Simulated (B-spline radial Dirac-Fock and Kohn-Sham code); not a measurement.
Form factor and incoherent scattering function of Ra¹⁶⁺

System: radium as Ra¹⁶⁺ in the configuration [Xe] 4f14 5d4.

The computed values come from a B-spline atomic structure program: Dirac-Fock orbitals of the configuration average with a finite nucleus. f₀ is the Fourier transform of the spherical electron density, S the Waller-Hartree incoherent function, and s = sin θ/λ.

| s (Å⁻¹) | f₀ | S |
| --- | --- | --- |
| 0 | 72.000 | 0.000 |
| 0.08 | 71.322 | 0.581 |
| 0.1 | 70.946 | 0.897 |
| 0.12 | 70.493 | 1.274 |
| 0.14 | 69.966 | 1.707 |
| 0.16 | 69.368 | 2.189 |
| 0.19 | 68.349 | 2.993 |
| 0.23 | 66.787 | 4.184 |
| 0.27 | 65.030 | 5.468 |
| 0.31 | 63.122 | 6.806 |
| 0.37 | 60.070 | 8.847 |
| 0.44 | 56.380 | 11.207 |
| 0.52 | 52.208 | 13.825 |
| 0.61 | 47.788 | 16.653 |
| 0.72 | 42.957 | 19.926 |
| 0.85 | 38.092 | 23.462 |
| 1 | 33.424 | 27.018 |
| 1.18 | 28.797 | 30.643 |
| 1.39 | 24.401 | 34.313 |
| 1.64 | 20.393 | 38.219 |
| 1.93 | 17.198 | 42.290 |
| 2.28 | 14.784 | 46.597 |
| 2.69 | 12.874 | 50.723 |

f₀ starts at the number of electrons, 72, and has fallen to half at s ≈ 0.92 Å⁻¹. The sum of ⟨r²⟩ over the electrons is 14.53 bohr².
